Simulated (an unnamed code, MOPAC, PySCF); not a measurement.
Complex: N2 (SMILES N#N) (first 2 atoms) with GeH4 (SMILES [GeH4]); geometry from B3LYP-D3(BJ)/def2-TZVP.
(charge 0, multiplicity 1):
```xyz
7

N     -0.44037     0.51232     0.14199
N     -0.11509     1.18972    -0.64870
Ge     0.10996    -0.34120     3.60034
H      1.33432     0.26691     2.90036
H      0.44345    -0.59419     5.07892
H     -0.26102    -1.66832     2.92419
H     -1.07136     0.63474     3.50305
```

Monomers are frozen at their geometry in the pair; levels with a basis set take the counterpoise correction. Rows marked so take none.

Frozen-core correlation. Filled d and f shells under p-block atoms count as core. CBS: X⁻³ extrapolation of the correlation energy, Hartree–Fock from the larger set. Rows in 3-21G, 6-31G* carry no dispersion term and start afresh at each structure (6-31G* with six Cartesian d functions); the Pople sets are all-electron and without relativity. MP2/6-31G* freezes PySCF's default core, which leaves 3d correlated. The state reached by AM1 isn't checked.

Run with the unnamed code with Gaussian orbitals; MOPAC for AM1 (differences of heats of formation); PySCF for 3-21G rows, 6-31G* rows, the dispersion terms.

Other levels give for the interaction energy: PBE/def2-TZVPPD -0.14; B3LYP/def2-TZVPPD 0.35; B3LYP-D3(BJ)/def2-TZVPPD -0.63; wB97M-V/def2-TZVPPD -0.56; MP2/CBS(aug-cc-pVTZ, aug-cc-pVQZ) + ΔCCSD(T)/aug-cc-pVTZ -0.59 kcal/mol.

What do these common cheap choices give for the same quantity: AM1, HF/3-21G (no counterpoise), HF/6-31G*, HF/6-31G* (no counterpoise), BP86/6-31G* (no counterpoise), B3LYP/3-21G (no counterpoise), M06-2X/6-31G* (no counterpoise), MP2/6-31G* (no counterpoise)?…

AM1 0.24; HF/3-21G (no counterpoise) -1.51; HF/6-31G* 0.40; HF/6-31G* (no counterpoise) 0.04; BP86/6-31G* (no counterpoise) 0.03; B3LYP/3-21G (no counterpoise) -2.37; M06-2X/6-31G* (no counterpoise) -1.19; MP2/6-31G* (no counterpoise) -0.93 kcal/mol. They span -2.37 to 0.40 kcal/mol.
